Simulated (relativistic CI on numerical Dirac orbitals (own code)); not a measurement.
## Line list: Electric-dipole lines, Fl⁷⁶⁺

These numbers are calculated, not measured: Dirac-Coulomb-Breit CI, separate exchange-only KLI orbitals for each configuration, a model potential for QED, unscaled Slater integrals (own radial code, finite nucleus).

Configuration list (outside the closed core [Ar] 3d10): 4s2 4p6 4d2, 4s2 4p6 4d 4f, 4s2 4p5 4d3, 4s2 4p5 4d2 4f, 4s 4p6 4d3, 4s 4p6 4d2 4f, 4s2 4p6 4f 5s, 4s2 4p6 4d 5s, 4s2 4p6 4d 5p, 4s2 4p6 4f2, 4s2 4p5 4f3, 4s 4p6 4f3, 4s2 4p6 4f 5p, 4s2 4p5 4f2 5p, 4s 4p6 4f2 5p. Double excitations out of closed p, d and f shells are left out; levels of such configurations are missing from the list, as are those of other unlisted configurations, and high levels can miss mixing partners.

```tsv
λ vac (Å)	Lower	Upper	A (s⁻¹)	log gf	S velocity/length
21.000	4s2 4p6 4d2 3F_2 [1]	4s2 4p6 4d 4f 3G°_3 [38]	1.22e+13	0.75	0.91
21.283	4s2 4p6 4d2 3F_3 [3]	4s2 4p6 4d 4f 3F°_3 [80]	5.89e+12	0.45	0.88
21.318	4s2 4p6 4d2 3F_3 [3]	4s2 4p6 4d 4f 3G°_4 [79]	4.94e+12	0.48	0.92
21.345	4s2 4p6 4d2 3P_0 [2]	4s2 4p6 4d 4f 3D°_1 [39]	9.02e+12	0.27	0.90
21.386	4s2 4p6 4d2 3P_2 [4]	4s2 4p6 4d 4f 3D°_2 [81]	7.02e+12	0.38	0.89
21.398	4s2 4p6 4d2 3P_1 [6]	4s2 4p6 4d 4f 3P°_1 [82]	7.41e+12	0.18	0.89
21.504	4s2 4p6 4d2 3P_1 [6]	4s2 4p6 4d 4f 3D°_2 [81]	2.68e+12	-0.03	0.88
21.554	4s2 4p6 4d2 3P_2 [4]	4s2 4p6 4d 4f 3F°_3 [80]	4.49e+12	0.34	0.89
21.708	4s2 4p6 4d2 1G_4 [5]	4s2 4p6 4d 4f 3G°_4 [79]	5.41e+12	0.54	0.84
21.793	4s2 4p6 4d2 3F_2 [1]	4s2 4p6 4d 4f 3F°_2 [37]	7.70e+12	0.44	0.88
21.817	4s2 4p6 4d2 1G_4 [5]	4s2 4p6 4d 4f 1H°_5 [78]	6.73e+12	0.72	0.95
21.898	4s2 4p5 4d3 3F°_4 [22]	4s2 4p5 4d2 4f 1H_5 [200]	1.97e+12	0.19	0.85
22.001	4s2 4p5 4d3 3P°_1 [8]	4s2 4p5 4d2 4f 3D_2 [117]	4.33e+12	0.20	0.92
22.027	4s2 4p5 4d3 3F°_3 [10]	4s2 4p5 4d2 4f 3F_3 [119]	3.70e+12	0.27	0.88
22.033	4s2 4p5 4d3 3H°_6 [20]	4s2 4p5 4d2 4f 3I_7 [195]	5.25e+12	0.76	0.92
22.046	4s2 4p5 4d3 3F°_3 [10]	4s2 4p5 4d2 4f 3G_4 [118]	5.05e+12	0.52	0.98
22.059	4s2 4p5 4d3 3P°_0 [9]	4s2 4p5 4d2 4f 3D_1 [116]	3.78e+12	-0.08	0.89
22.071	4s2 4p5 4d3 3D°_2 [7]	4s2 4p5 4d2 4f 3D_2 [110]	2.58e+12	-0.03	0.86
22.072	4s2 4p5 4d3 3D°_2 [7]	4s2 4p5 4d2 4f 3F_3 [109]	4.02e+12	0.31	0.97
22.138	4s2 4p5 4d3 3G°_4 [24]	4s2 4p5 4d2 4f 1H_5 [200]	2.03e+12	0.21	0.88
22.152	4s2 4p5 4d3 3G°_5 [19]	4s2 4p5 4d2 4f 3I_6 [193]	3.97e+12	0.58	0.93
22.190	4s2 4p5 4d3 3G°_3 [23]	4s2 4p5 4d2 4f 3H_4 [192]	2.30e+12	0.19	0.92
22.262	4s2 4p6 4d2 1D_2 [12]	4s2 4p5 4d3 1P°_1 [124]	5.46e+12	0.09	0.79
22.269	4s2 4p5 4d3 3G°_4 [24]	4s2 4p5 4d2 4f 3H_5 [196]	2.22e+12	0.26	0.96
22.580	4s2 4p6 4d2 3F_4 [11]	4s2 4p5 4d3 3D°_3 [122]	6.37e+12	0.53	0.86
22.681	4s2 4p6 4d2 1G_4 [5]	4s2 4p5 4d3 1F°_3 [77]	6.46e+12	0.54	0.88
22.691	4s2 4p6 4d2 3F_3 [3]	4s2 4p5 4d3 3D°_2 [75]	5.67e+12	0.34	0.85
22.784	4s2 4p6 4d2 3P_2 [4]	4s2 4p5 4d3 3S°_1 [76]	5.12e+12	0.08	0.80
22.939	4s2 4p6 4d2 3F_2 [1]	4s2 4p5 4d3 3D°_1 [36]	5.15e+12	0.09	0.81
22.939	4s2 4p6 4d2 3F_3 [3]	4s2 4p5 4d3 3F°_4 [74]	1.25e+12	-0.05	0.94
22.941	4s2 4p6 4d2 3F_4 [11]	4s2 4p5 4d3 3F°_4 [120]	7.16e+12	0.71	0.82
23.391	4s2 4p6 4d2 1G_4 [5]	4s2 4p5 4d3 3F°_4 [74]	3.05e+12	0.35	0.75
23.435	4s2 4p6 4d2 3F_3 [3]	4s2 4p5 4d3 3F°_3 [67]	2.34e+12	0.13	0.77
23.477	4s2 4p6 4d2 1D_2 [12]	4s2 4p5 4d3 3D°_3 [115]	2.32e+12	0.13	0.85
23.583	4s2 4p6 4d2 3P_1 [6]	4s2 4p5 4d3 1D°_2 [72]	2.63e+12	0.04	0.82
23.609	4s2 4p6 4d2 1D_2 [12]	4s2 4p5 4d3 3P°_2 [113]	4.68e+12	0.29	0.87
23.824	4s2 4p6 4d2 3F_2 [1]	4s2 4p5 4d3 3F°_2 [31]	9.83e+11	-0.38	0.70
24.099	4s2 4p6 4d2 3F_2 [1]	4s2 4p5 4d3 3G°_3 [29]	8.15e+11	-0.30	0.56
24.278	4s2 4p6 4d2 3F_3 [3]	4s2 4p5 4d3 3G°_4 [58]	7.91e+11	-0.20	0.74
24.498	4s2 4p6 4d2 3F_4 [11]	4s2 4p5 4d3 3G°_5 [100]	2.41e+12	0.38	0.87
28.074	4s2 4p6 4d2 3F_4 [11]	4s2 4p6 4d 4f 3G°_5 [87]	1.39e+12	0.26	1.09
28.827	4s2 4p5 4d3 5G°_4 [16]	4s2 4p5 4d2 4f 3G_5 [126]	8.63e+11	0.07	0.96
28.874	4s2 4p6 4d2 3F_3 [3]	4s2 4p6 4d 4f 3G°_4 [40]	4.93e+11	-0.26	1.13
28.981	4s2 4p6 4d2 1G_4 [5]	4s2 4p6 4d 4f 3H°_5 [42]	4.53e+11	-0.20	1.14
29.085	4s2 4p5 4d3 3H°_6 [20]	4s2 4p5 4d2 4f 3I_7 [127]	7.43e+11	0.15	0.91
```

Terms are leading LS components. Brackets give the number of a level in order of energy, since labels repeat. The list gives strong lines, with weight on those to low levels, among the lowest 200 of 1718 levels, so that lines to higher ones, which can be the strongest, are missing. Levels whose partners in the same complex of configurations lie outside the list can be far off, and so can their lines. Rates are taken at the computed energies, electric ones in the length gauge. A velocity-to-length ratio far from 1 marks an uncertain rate.

At this charge energies of transitions that change n are usually good to better than 1 %, and those within a shell (Δn = 0) to a few per cent.

LS names give the leading component of a level, which can be under half, so a name can repeat, a term be missing and a line seem to break the LS rules.

The run behind this took 2.1 s (wall time) on one thread of Arm Neoverse N1. The host was shared with other jobs, which can slow a run.
